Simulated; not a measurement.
One change: `BC#CF` becomes `NC#CF`.

PBE0-D4/def2-TZVP geometries, multiplicity 1. Each molecule was computed in one conformer, which needn't be the lowest.

```tsv
property	`BC#CF`
zero-point energy (PBE0-D4/def2-TZVP) / kJ/mol	84.0
HOMO energy (ωB97M-V/def2-TZVPP) / eV	-10.19
HOMO energy (PBE/def2-TZVPP) / eV	-6.67
vertical ionisation energy (CCSD(T)/CBS(def2)) / eV	10.82
HOMO energy (PBE0/def2-TZVPP) / eV	-7.96
size of the dipole moment (PBE/def2-TZVPP) / D	0.95
```

Q: Give the same properties after the change, and the shifts. (Estimate.)

A: The calculation gave: 
```tsv
property	`NC#CF`	shift
zero-point energy (PBE0-D4/def2-TZVP) / kJ/mol	99.4	15.4
HOMO energy (ωB97M-V/def2-TZVPP) / eV	-8.74	1.45
HOMO energy (PBE/def2-TZVPP) / eV	-5.15	1.52
vertical ionisation energy (CCSD(T)/CBS(def2)) / eV	9.37	-1.45
HOMO energy (PBE0/def2-TZVPP) / eV	-6.49	1.47
size of the dipole moment (PBE/def2-TZVPP) / D	2.12	1.17
```

With PBE0 the HOMO rises by 1.47 eV and the LUMO rises by 2.99 eV, so the gap widens by about 1.52 eV. PBE moves the HOMO by 1.52 eV and ωB97M-V by 1.45 eV. Dipoles are sizes alone; their direction can turn.

Positive LUMOs are unbound, so they and the gaps depend on the basis.

Wall times of runs on species here (6 atoms): PBE0-D4/def2-TZVPP single point (2 runs), 1.1 to 1.4 s each; PBE0-D4/def2-TZVP vibrational analysis (2 runs), 44 to 45 s each. They ran on 2 threads of Arm Neoverse V1 or Intel Xeon 6975P-C. The hosts were shared with other jobs. The program was a development build.
